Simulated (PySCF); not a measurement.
NMR data sheet: C7H13NSi

```yaml
Formula: C7H13NSi
SMILES: C=C([SiH2]/N=C\C)C1CC1
InChI: InChI=1S/C7H13NSi/c1-3-8-9-6(2)7-4-5-7/h3,7H,2,4-5,9H2,1H3/b8-3-
Point_group_of_the_computed_structure: C1
Degrees_of_unsaturation: 3
Carbon_signals: 6
Proton_signals: 8
```

Atom-mapped SMILES (the numbers label the heavy atoms): `[CH2:1]=[C:2]([SiH2:3]/[N:4]=[CH:5]\[CH3:6])[CH:7]1[CH2:8][CH2:9]1`; H(Xn) means a hydrogen on atom n. Ha(C8), Ha(C9) are cis to C2 on the ring; Ha(C1) is cis to Si3; Hb(C8), Hb(C9) are trans to C2 on the ring; Hb(C1) is trans to Si3.

All values are calculated (PySCF): shieldings: GIAO PBE0/pcSseg-1, geometry from PBE0-D3(BJ)/def2-SVP. Isolated molecule, fast rotation and ring inversion assumed for equivalent nuclei, one computed conformer, non-relativistic Hamiltonian.

Chemical shifts δ = σref − σ; ¹H (σ = 31.27 ppm), ¹³C (σ = 184.41 ppm), ²⁹Si (σ = 351.99 ppm) against TMS; ¹⁵N (σ = 265.67 ppm) vs NH3, all at this level.

| carbon | δC, type | δH (multiplicity) | HMBC from (2–3 bonds) | span of the C tensor (ppm) |
| --- | --- | --- | --- | --- |
| C1 | 138.5, CH2 | Hb(C1) 6.34 (m); Ha(C1) 6.48 (m) | H(Si3), H(C7) | 231 |
| C2 | 151.9, C | – | Ha(C1), Hb(C1), H(Si3), H(C7), Hb(C8)/Hb(C9), Ha(C8)/Ha(C9) | 239 |
| C5 | 182.2, CH | 8.71 (q) | H(Si3), H(C6) | 223 |
| C6 | 29.0, CH3 | 2.01 (d) | H(C5) | 52 |
| C7 | 22.6, CH | 1.53 (m) | Ha(C1), Hb(C1), H(Si3), Hb(C8)/Hb(C9), Ha(C8)/Ha(C9) | 94 |
| C8/C9 | 7.8, CH2 | Ha(C8) 0.68 (m); Hb(C8) 0.73 (m) | H(C7), Hb(C8)/Hb(C9), Ha(C8)/Ha(C9) | 57 |

Other nuclei:
```json
{"atoms": "H(Si3)", "nucleus": "¹H", "environment": "hydrogen on a silicon bonded to C, N", "δ (ppm)": "4.99", "σ (ppm)": "26.28"}
{"atoms": "Si3", "nucleus": "²⁹Si", "environment": "silicon bonded to C, N, 2 H", "δ (ppm)": "-62.8", "σ (ppm)": "414.8"}
{"atoms": "N4", "nucleus": "¹⁵N", "environment": "imine nitrogen", "δ (ppm)": "376.3", "σ (ppm)": "-110.6"}
```

1. Carbon types of the structure: 1 × C, 2 × CH, 3 × CH2, 1 × CH3, leaving 2 H on heteroatoms.
2. δC 182.2: C=N carbon.
3. δC 151.9: fully substituted alkene carbon; an sp2 carbon of a C=C bond.
4. δC 138.5: terminal =CH2 carbon; an sp2 carbon of a C=C bond.
5. δC 29.0: methyl carbon; a saturated carbon with 1 carbon neighbour and no heteroatom attached.
6. δH 8.71: hydrogen on a C=N carbon.

Shifts are as computed. Against solution values, carbons near 30 ppm lie about +2 ppm off and those near 130 ppm about +5 ppm. Of 1211 compounds with measured shifts, 218 miss one by over three times the rms of a fit or turn the order of signals round; such compounds aren't used in these exercises. Experimental scales use liquid or dissolved standards, which lie at an offset from isolated NH3 (liquid NH3: subtract about 20 ppm). Unscaled 15N shifts of sp2 nitrogen come out 20 to 40 ppm too high even then. Multiplicities follow the n + 1 count of equivalent neighbours, as no J values were calculated; m marks all less simple cases, F and P coupling included.

The PBE0/pcSseg-1 NMR shielding run behind this (22 atoms in its input) took 35 s on one thread of Arm Neoverse V2, with a peak memory of 1 GiB. The host was shared with other jobs.
